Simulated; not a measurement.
All-electron atom: the mendelevium ion Md28+ in [Xe] 4f14 5d4 6f1 (not the ground configuration).

All-electron calculation, Dirac Kohn-Sham, PBE, spin-unpolarised, spherical densities, finite nucleus; open shells are shared between the two j in proportion to 2j + 1; Fermi nuclear charge, rms radius 5.89 fm (estimated from 0.836 A^(1/3) + 0.57 fm). Program: a radial shooting solver on a logarithmic mesh with Libxc functionals.

Energy parts (Ry):
part                        energy
total                  -70959.6239
kinetic                 92179.6942
electron-nucleus      -183726.8230
Hartree                 21664.3839
exchange-correlation    -1076.8790

Orbitals (lengths in bohr, moments of r in powers of bohr; <r^-3> diverges for s and p1/2; r(max) is where P^2 peaks; r(90%) holds 90 % of the orbital's charge):
orbital,occ.,eigenvalue (Ry),<r^-3>,r(90%),<r^2>,r(max),small-component weight
1s1/2,2,-10772.55,-,0.0221,0.0001990,0.006779,1.59e-01
2s1/2,2,-2134.679,-,0.0777,0.002881,0.04183,3.82e-02
2p1/2,2,-2070.532,-,0.0665,0.001934,0.02891,3.85e-02
2p3/2,4,-1617.873,49890,0.0819,0.003088,0.03909,3.12e-02
3s1/2,2,-597.3281,-,0.189,0.01871,0.1188,1.33e-02
3p1/2,2,-567.2484,-,0.181,0.01660,0.1091,1.33e-02
3p3/2,4,-460.2426,12930,0.209,0.02259,0.1291,1.11e-02
3d3/2,4,-412.9896,2323,0.186,0.01674,0.09848,1.10e-02
3d5/2,6,-392.5747,1683,0.193,0.01830,0.1036,1.05e-02
4s1/2,2,-201.1482,-,0.391,0.08452,0.2627,5.05e-03
4p1/2,2,-187.0376,-,0.391,0.08306,0.2575,4.96e-03
4p3/2,4,-157.5043,3645,0.444,0.1078,0.2947,4.13e-03
4d3/2,4,-135.2625,630.1,0.444,0.1041,0.2808,3.92e-03
4d5/2,6,-130.0043,443.0,0.458,0.1114,0.2910,3.73e-03
4f5/2,6,-100.8079,116.7,0.446,0.09838,0.2413,3.40e-03
4f7/2,8,-99.31389,107.9,0.452,0.1016,0.2456,3.33e-03
5s1/2,2,-86.58626,-,0.746,0.3175,0.5234,1.95e-03
5p1/2,2,-80.45728,-,0.764,0.3304,0.5308,1.87e-03
5p3/2,4,-71.54201,1132,0.847,0.4087,0.5949,1.61e-03
5d3/2,1.6,-62.12899,186.0,0.892,0.4453,0.6138,1.46e-03
5d5/2,2.4,-60.58612,131.8,0.914,0.4684,0.6310,1.40e-03
6f5/2,0.428571,-30.76901,14.16,1.68,1.610,1.242,6.26e-04
6f7/2,0.571429,-30.58641,13.20,1.69,1.632,1.252,6.20e-04

The highest occupied level is 6f7/2 at -416.15 eV. The density falls to 0.001 e/bohr^3 at r = 2.12 bohr. Summed over all electrons, <r^2> = 10.00 bohr^2, which gives a Langevin (diamagnetic) susceptibility term of -7.92 x 10^-6 cm^3/mol.

The calculation behind this took 0.15 s of wall time on one thread (processor not recorded).
